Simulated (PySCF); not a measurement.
Values are calculated unless marked as measured or tabulated.
**CH7N2OSi**

The system: CH7N2OSi, a small molecule (built as: C site whose three back bonds go to NHSiH3, OH, NH2); neutral, doublet. The structure, one conformer, was relaxed in the gas phase by PBE0-D3(BJ)/def2-SVP. No frequency run checks that it is a minimum.

SMILES: N[C](O)N[SiH3]

```xyz
12

C     0.835   -0.321   -0.263
N    -0.424    0.255   -0.485
Si   -1.684    0.126    0.703
O     1.199   -1.362   -1.078
N     1.901    0.571   -0.115
H    -0.480    0.944   -1.241
H    -2.054   -1.302    0.950
H    -2.865    0.858    0.149
H    -1.319    0.730    2.025
H     0.391   -1.850   -1.271
H     1.746    1.229    0.641
H     2.792    0.095    0.001
```
(Å; atoms numbered from 1)

EPR values by unrestricted B3LYP, IGLO-III on C N O Si, pcH-1 on H.

Problem. Predict g and the largest hyperfine couplings. Where does the spin sit?

Solution. g = 2.0020, 2.0030, 2.0034. The spin sits on C1 (83 %, bonded to 2 N + 1 O) by Mulliken populations.
```tsv
atom	isotope	isotropic (MHz)	dipolar, principal values (MHz)
C1	13C	262.6	-65.0, -64.4, 129.4
H6	1H	114.6	-4.3, -2.8, 7.1
O4	17O	-24.7	-42.8, 20.6, 22.2
N2	14N	38.6	-1.3, -0.5, 1.8
Si3	29Si	-27.2	-0.8, 0.2, 0.6
H11	1H	12.3	-9.6, -5.7, 15.3
```

Problem. How do the isotropic couplings move with BHandHLYP?

Solution. C1 262.6 to 307.7 MHz, H6 114.6 to 114.8 MHz, O4 -24.7 to -29.6 MHz, N2 38.6 to 32.1 MHz.

The 2 runs behind this took 100 s in all, one thread each of Arm Neoverse V1 on a shared host, launched as `OMP_NUM_THREADS=1 python cluster_run.py task.json out`.
